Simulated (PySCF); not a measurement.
CH₄F₂O₂Si (SMILES CO[Si](O)(F)F), singlet, geometry from GFN2-xTB; PySCF with B3LYP/6-31G, IEF-PCM(water).

Starting point, a job that works:

Input for PySCF:
```python
from pyscf import gto, scf, dft, solvent

mol = gto.M(
    atom='''
C    -2.18619586   -0.81119345    0.31827977
O    -1.22506704    0.19565229    0.12834127
Si    0.35272711    0.13461466   -0.03637448
O     1.06846503   -0.79930831    1.05421081
F     0.82156457    1.64830747    0.04849135
F     0.81683687   -0.32382187   -1.49682571
H    -1.91666339   -1.44593457    1.16298443
H    -2.27518101   -1.42675414   -0.57847466
H    -3.13705377   -0.31763881    0.51820291
H     2.01509671   -0.91823935    1.07144382
''',
    basis='6-31g',
    verbose=4,
)

mf = dft.RKS(mol)
mf.xc = 'b3lyp'
mf = mf.PCM()
mf.with_solvent.method = 'IEF-PCM'
mf.with_solvent.eps = 78.3553
mf.kernel()
```

It converges to -680.15812 Eh.

Edit:
```diff
 mf.with_solvent.method = 'IEF-PCM'
-mf.with_solvent.eps = 78.3553
+mf.with_solvent.eps = 'water'
 mf.kernel()
```

### Question
What does the program do after this edit?

### Answer
Eps was given the solvent's name. The program stops before any SCF cycle: `TypeError: unsupported operand type(s) for -: 'str' and 'float'`.

Edit:
```diff
 mf.with_solvent.method = 'IEF-PCM'
-mf.with_solvent.eps = 78.3553
+mf.with_solvent.eps = 1.78
 mf.kernel()
```

### Question
Predict the outcome of the edited job.

### Answer
The optical dielectric constant of water was typed for the static one. The run ends without an error, but with the wrong result: -680.14752 Eh against -680.15812 Eh for the correct input (6.65 kcal/mol).
